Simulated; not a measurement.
Reactions of `CC(=N)SBO`.

Gas-phase electronic energies from the program, PBE0-D4/def2-TZVP geometries. CCSD(T)/CBS adds triple-zeta CCSD(T) − MP2 to the extrapolated MP2 energy (def2 sets, frozen cores). This one scheme is used for every species. For Ga outer-core shells are correlated without core-valence functions, which leaves a few kJ/mol of doubt a bond. Scalar relativity is left out up to krypton. One conformer a species, not always the lowest.

(1) Order these by ΔE at CCSD(T)/CBS, lowest first. (Best estimate.)
A. `CC(=N)SBO` + `[GaH3]` → `O[BH][GaH2]` + `CC(=N)S`
B. `CC(=N)SBO` + CH₃OH → `COC(C)=N` + `OBS`
C. `CC(=N)SBO` + CH₃NH₂ → `CNBO` + `CC(=N)S`
D. `CC(=N)SBO` + HCl → `CC(=N)Cl` + `OBS`

Largest T1 diagnostic: 0.014, for `O[BH][GaH2]`.

Results:

(1) C (-13.3 kcal/mol), B (-8.5 kcal/mol), D (+0.2 kcal/mol), A (+20.8 kcal/mol).

Wall-clock times of runs on species here: PBE0-D4/def2-TZVP vibrational analysis (9 runs), 1.5 s to 2.5 min each. They ran on 2 threads of various AMD EPYC, Arm Neoverse and Intel Xeon processors (where recorded). Some shared hosts; development build.
